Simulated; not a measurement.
Geometry (Å), basis 6-31G*:
```xyz
3

Zn    -0.87174    -0.03616     0.06870
Br     0.19900     1.69684    -1.36015
Br     0.54820    -1.66585     1.30127
```

Output of a run of the program:

```
WARN dft: RAYON_NUM_THREADS=1 ignored (pool sized by the plan → 1); use --threads N
Functional definition: HF
integrals: 0.23 GiB planned
986 factors; integrals over basis functions are off by at most 5.9e-4 eV
mean field: 1.01 GiB planned
mean field evaluation 1: about -188352.8710 eV, gradient 9.0e0 eV
mean field evaluation 2: about -188352.9010 eV, gradient 9.0e0 eV
mean field evaluation 4: about -188353.6988 eV, gradient 1.8e0 eV
mean field evaluation 8: about -188353.7730 eV, gradient 3.2e-1 eV
mean field evaluation 16: about -188353.7762 eV, gradient 2.6e-6 eV
mean field evaluation 32: about -188350.9464 eV, gradient 8.7e-2 eV
mean field evaluation 64: about -188350.9467 eV, gradient 3.1e-4 eV
mean field -188353.77623381 eV, -6921.8736058176 hartree, gradient 2.6e-6 eV, S^2 0.752990; 1 other end points of the search recorded, 0 dependent functions left out
determinant -188353.77623381 eV, -6921.8736058176 hartree, with singles and doubles -188366.72793246 eV, -6922.3495719638 hartree
determinant -188350.94671058 eV, -6921.7696227566 hartree, with singles and doubles -188363.91226715 eV, -6922.2460981725 hartree
37 core orbitals not correlated
reference -188353.77623381 eV, -6921.8736058176 hartree; 14, 13 occupied and 55, 56 virtual orbitals, 986 factors
second order -12.98627107 eV of doubles, -0.00000000 eV of singles
coupled cluster: 0.43 GiB planned
cycle   1  -12.95233291 eV  change   -6.3e-4 eV  update   9.0e-4
cycle   2  -12.95230377 eV  change    2.9e-5 eV  update   5.6e-4
cycle   3  -12.95231708 eV  change   -1.3e-5 eV  update   3.0e-4
cycle   4  -12.95238723 eV  change   -7.0e-5 eV  update   9.3e-5
cycle   5  -12.95251602 eV  change   -1.3e-4 eV  update   2.5e-5
cycle   6  -12.95252055 eV  change   -4.5e-6 eV  update   8.7e-6
perturbative correction -0.31785254 eV, -0.0116808652 hartree
Total energy: -188367.04660690 eV, -6922.3612830337 hartree
```

Write an input that produces this run.

This is not unique; one that fits is 
Input:
```yaml
crystal:
  periodic: [false, false, false]
  atoms:
    - {symbol: Zn, position_ang: [-0.87174467, -0.03615657, 0.06869628]}
    - {symbol: Br, position_ang: [0.19900499, 1.69683935, -1.36015227]}
    - {symbol: Br, position_ang: [0.54820473, -1.66584801, 1.30126975]}
basis:
  gaussian:
    orbitals: 6-31G*
total_charge: -1
magnetization: {spin_polarized: true, initial_magnetization: 1}
correlation: {method: ccsd_t, electrons: outside_noble_gas}
```
